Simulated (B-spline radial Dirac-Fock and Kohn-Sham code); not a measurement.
## Form factor and incoherent scattering function of Md¹⁹⁺

System: mendelevium as Md¹⁹⁺, configuration [Xe] 4f14 5d10 5f2 6s2.

The run's input, task.json:

```json
{"items": [{
  "Z": 101,
  "q": 19,
  "cfg": [[1, 0, 2], [2, 0, 2], [2, 1, 6], [3, 0, 2], [3, 1, 6], [3, 2, 10], [4, 0, 2], [4, 1, 6], [4, 2, 10], [4, 3, 14], [5, 0, 2], [5, 1, 6], [5, 2, 10], [5, 3, 2], [6, 0, 2]],
  "A": 258,
  "rrms": 5.8921,
  "do": ["scatter"],
  "s": [0.0, 0.06, 0.08, 0.1, 0.13, 0.16, 0.2, 0.25, 0.32, 0.4, 0.5, 0.63, 0.79, 0.99, 1.24, 1.56, 1.96, 2.46, 3.09, 3.89, 4.88, 6.13, 7.71],
  "pz": [0, 0.1, 0.14, 0.21, 0.3, 0.43, 0.62, 0.89, 1.3, 1.8, 2.6, 3.8, 5.5, 7.9, 11.0, 16.0, 24.0, 34.0, 49.0, 70.0, 100.0],
  "hv_scatter": [2000, 10000, 20000, 30000, 100000, 200000, 500000, 1000000]
}]}
```

Launch: `python xray_run.py task.json out`

Method: Dirac-Fock densities. Computed with an atomic code on a B-spline grid. f₀ is the Fourier transform of the spherical electron density, S the Waller-Hartree incoherent function, and s = sin θ/λ.

| s (Å⁻¹) | f₀ | S |
| --- | --- | --- |
| 0 | 82.000 | 0.000 |
| 0.06 | 81.582 | 0.395 |
| 0.08 | 81.260 | 0.693 |
| 0.1 | 80.850 | 1.067 |
| 0.13 | 80.078 | 1.754 |
| 0.16 | 79.128 | 2.569 |
| 0.2 | 77.610 | 3.803 |
| 0.25 | 75.368 | 5.495 |
| 0.32 | 71.744 | 7.960 |
| 0.4 | 67.200 | 10.734 |
| 0.5 | 61.391 | 14.061 |
| 0.63 | 54.328 | 18.222 |
| 0.79 | 47.019 | 23.065 |
| 0.99 | 40.019 | 28.564 |
| 1.24 | 33.551 | 34.594 |
| 1.56 | 27.224 | 40.689 |
| 1.96 | 21.209 | 46.417 |
| 2.46 | 16.397 | 52.266 |
| 3.09 | 13.290 | 58.377 |
| 3.89 | 10.764 | 63.996 |
| 4.88 | 8.030 | 68.389 |
| 6.13 | 5.839 | 71.989 |
| 7.71 | 4.645 | 74.947 |

f₀ starts at the number of electrons, 82, and has fallen to half at s ≈ 0.96 Å⁻¹. The sum of ⟨r²⟩ over the electrons is 15.84 bohr².
